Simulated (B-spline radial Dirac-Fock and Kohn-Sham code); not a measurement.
**Photoabsorption cross section of Lr by shell**

System: neutral lawrencium, [Rn] 5f14 7s2 7p1.

The computed values come from a B-spline atomic structure program: Dirac-Hartree-Slater photoionisation with all multipoles and Dirac-Fock thresholds.

Computed thresholds (eV): K 152964.5, L1 30099.5, L2 29110.2, L3 22365.3, M1 7942.1, M2 7489.0, M3 5877.8, M4 5185.8, M5 4886.9, N1 2192.6, N2 1980.2, N3 1533.5, N4 1202.5, N5 1124.6, N6 687.6, N7 666.1, O1 527.3, O2 436.7, O3 320.4, O4 187.1, O5 169.8, O6 19.71, O7 17.15, P1 82.62, P2 52.44, P3 32.97, Q1 7.99, Q2 4.39, Q3 3.42.

```tsv
photon energy (eV)	total (b)	K (%)	L (%)	M (%)	N (%)	O (%)	P (%)	Q (%)
40.81	1.251e+07	–	–	–	–	46.6	51.7	1.7
60	1.942e+07	–	–	–	–	70.7	28.9	0.4
80	2.355e+07	–	–	–	–	90.2	9.6	0.2
100	2.473e+07	–	–	–	–	94.2	5.7	0.1
150	1.047e+07	–	–	–	–	95.4	4.5	0.1
200	3.908e+06	–	–	–	–	93.6	6.2	0.2
300	617500	–	–	–	–	81.3	18.1	0.6
400	930700	–	–	–	–	92.1	7.6	0.3
600	981600	–	–	–	–	95.8	4.0	0.1
800	3.609e+06	–	–	–	78.8	20.4	0.7	0.0
1000	3.436e+06	–	–	–	83.0	16.4	0.6	0.0
1253.6	2.730e+06	–	–	–	84.7	14.8	0.5	0.0
1486.9	1.986e+06	–	–	–	84.2	15.2	0.6	0.0
2000	1.168e+06	–	–	–	84.2	15.1	0.6	0.0
2984.4	495100	–	–	–	83.1	16.1	0.8	0.0
4000	252100	–	–	–	82.3	16.7	0.9	0.0
5414.7	381500	–	–	67.7	26.2	5.7	0.4	0.0
6000	342700	–	–	71.8	22.8	5.0	0.3	0.0
8047.8	179600	–	–	73.7	21.1	4.8	0.4	0.0
9251.7	127200	–	–	73.7	21.0	4.9	0.4	0.0
12000	66310	–	–	73.7	20.8	5.0	0.5	0.0
15000	37770	–	–	73.5	20.8	5.1	0.5	0.0
17479.3	25630	–	–	73.5	20.8	5.2	0.6	0.0
22162.9	13940	–	–	73.5	20.6	5.2	0.6	0.0
30000	20390	–	68.8	22.9	6.4	1.7	0.2	0.0
40000	11440	–	73.6	19.3	5.4	1.4	0.2	0.0
59318.2	4163	–	74.2	18.9	5.3	1.4	0.2	0.0
80000	1908	–	74.4	18.7	5.2	1.4	0.2	0.0
100000	1061	–	74.5	18.6	5.2	1.4	0.2	0.0
150000	364.5	–	74.6	18.5	5.2	1.4	0.2	0.0
200000	658.3	73.9	19.5	4.8	1.4	0.4	0.1	0.0
```
